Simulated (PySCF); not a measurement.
C7H10NO (charge +1).
SMILES with atom numbers: `[CH2:1]=[CH:2][CH2:3][c:4]1[cH:5][o:6][cH:7][n+:8]1[CH3:9]` (hydrogens: H10, H11 on C1; H12 on C2; H13, H14 on C3; H15 on C5; H16 on C7; H17, H18, H19 on C9)

Computed, not measured: PySCF 2.14.0, PBE0-D3(BJ)/def2-SVP geometry optimisation, gas phase.

(1) Give the optimised bond lengths and angles.

Results:

(1) 
| bond | length (Å) |
| --- | --- |
| C1=C2 | 1.333 |
| C2–C3 | 1.507 |
| C3–C4 | 1.489 |
| C4–C5 | 1.357 |
| C5–O6 | 1.360 |
| O6–C7 | 1.300 |
| C7–N8 | 1.315 |
| N8–C9 | 1.457 |
| C4–N8 | 1.400 |
| C1–H10 | 1.095 |
| C1–H11 | 1.093 |
| C2–H12 | 1.096 |
| C3–H13, C3–H14 | 1.102 |
| C5–H15 | 1.087 |
| C7–H16 | 1.090 |
| C9–H17, C9–H18, C9–H19 | 1.097 |

Bonds in one row agree within 0.01 Å and their mean is given. A selection of angles:
| angle | degrees |
| --- | --- |
| C1–C2–C3 | 124.3 |
| C2–C3–C4 | 112.8 |
| C3–C4–C5 | 131.5 |
| C3–C4–N8 | 123.9 |
| C5–C4–N8 | 104.6 |
| C4–C5–O6 | 108.8 |
| C5–O6–C7 | 107.9 |
| O6–C7–N8 | 110.6 |
| C7–N8–C9 | 126.1 |
| C4–N8–C7 | 108.0 |
| C4–N8–C9 | 125.9 |

Torsions: C1–C2–C3–C4 126° (anticlinal); C2–C3–C4–C5 109° (anticlinal). The mirror-image conformer, all signs reversed, is as good.

C1 (terminal =CH2 carbon) is planar (angles 122.0°, 121.0° and 116.9°, sum 360.0°, 0.01 Å off the plane of its three neighbours). N8 (three-coordinate ring nitrogen) is planar (angles 126.1°, 125.9° and 108.0°, sum 360.0°, 0.01 Å off the plane of its three neighbours). C7 (aromatic CH next to a ring nitrogen) is planar (angles 128.1°, 121.2° and 110.6°, sum 360.0°, 0.00 Å off the plane of its three neighbours). O6 (ring oxygen) is bent (angle 107.9°). The 3 C–N bonds span 1.315 Å (C7–N8, aromatic) to 1.457 Å (N8–C9, drawn single), a spread of 0.142 Å. The 5-membered ring C4–C5–O6–C7–N8 has internal angles of 104.6° to 110.6° (sum 540°, against 540° for a flat polygon); it is planar, 0.00 Å rms from its mean plane, widest ring torsion 0°. The C–C distances run from 1.333 Å (C1=C2, drawn double) to 1.507 Å (C2–C3, drawn single), a spread of 0.174 Å.

Point group: C1 (no symmetry element, even within 0.4 Å). Whether it is a minimum is left open (no frequencies).

Timing: the PBE0-D3(BJ)/def2-SVP geometry optimisation behind this (19 atoms in its input) needed 1.7 min of wall time on one thread of Arm Neoverse V1, with a peak memory of 0.79 GiB. The host was shared with other jobs, which can slow a run.
